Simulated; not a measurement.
Reactions of `C[CH](C)[SnH3]`.

Program: an electronic-structure code. Geometries: PBE0-D4/def2-TZVP. ΔE: electronic, gas phase. CCSD(T)/CBS adds triple-zeta CCSD(T) − MP2 to the extrapolated MP2 energy (def2 sets, frozen cores). Double bonds are as drawn, so ΔE can hold a change between cis and trans. DFT in def2-TZVPP. B3LYP here is the variant with VWN-RPA as its local correlation; programs differ in this. def2 core potentials past Kr. For Se, Sn outer-core shells are correlated without core-valence functions, which leaves a few kJ/mol of doubt a bond. Scalar relativity is left out up to krypton. Each species was taken in one conformer, which may not be the lowest.

```json
{"reaction": "`C[CH](C)[SnH3]` + H₂Se → `[SeH][SnH3]` + `CCC`", "B3LYP-D4 (eV)": "-1.13", "r2SCAN-D4 (eV)": "-1.14", "HF/CBS(def2) (eV)": "-1.36", "MP2/CBS(def2) (eV)": "-1.09"}
{"reaction": "`C[CH](C)[SnH3]` + `F[SiH2]N[SiH2]Cl` → `CN([SiH2]F)[SiH2]Cl` + `C[CH2][SnH3]`", "B3LYP-D4 (eV)": "0.34", "r2SCAN-D4 (eV)": "0.39", "HF/CBS(def2) (eV)": "0.36", "MP2/CBS(def2) (eV)": "0.43"}
{"reaction": "`C[CH](C)[SnH3]` + `CCCCN` → `CCCCNC(C)C` + `[SnH4]`", "B3LYP-D4 (eV)": "0.26", "r2SCAN-D4 (eV)": "0.25", "HF/CBS(def2) (eV)": "0.21", "MP2/CBS(def2) (eV)": "0.45"}
{"reaction": "`C[CH](C)[SnH3]` + `N[SiH2]S` → `N[SiH2][SnH3]` + `CC(C)S`", "B3LYP-D4 (eV)": "0.56", "r2SCAN-D4 (eV)": "0.58", "HF/CBS(def2) (eV)": "0.58", "MP2/CBS(def2) (eV)": "0.68"}
{"reaction": "`C[CH](C)[SnH3]` + `CCO` → `CC[O][SnH3]` + `CCC`", "B3LYP-D4 (eV)": "-0.51", "r2SCAN-D4 (eV)": "-0.50", "HF/CBS(def2) (eV)": "-0.67", "MP2/CBS(def2) (eV)": "-0.42"}
{"reaction": "`C[CH](C)[SnH3]` + `O=C/C=C\\O` → `CC(=O)/C=C\\O` + `C[CH2][SnH3]`", "B3LYP-D4 (eV)": "-0.35", "r2SCAN-D4 (eV)": "-0.37", "HF/CBS(def2) (eV)": "-0.43", "MP2/CBS(def2) (eV)": "-0.31"}
```

Give the CCSD(T)/CBS values in the same order. (An estimate is asked.)

The calculation gave: -1.09, 0.40, 0.37, 0.62, -0.45, -0.32 eV.

Largest T1 diagnostic: 0.018, for `O=C/C=C\O`.

Wall times of runs on species here (3 to 25 atoms): PBE0-D4/def2-TZVPP single point (17 runs), 0.56 to 7 s each on 2 to 4 threads, plus one NVIDIA H100 GPU for 2 of the runs; PBE0-D4/def2-TZVP vibrational analysis (14 runs), 4.5 s to 3.2 min each on 2 to 4 threads. They ran on various AMD EPYC, Arm Neoverse and Intel Xeon processors (where recorded). Some hosts and some GPUs were shared, so the times are rough. The program was a development build.
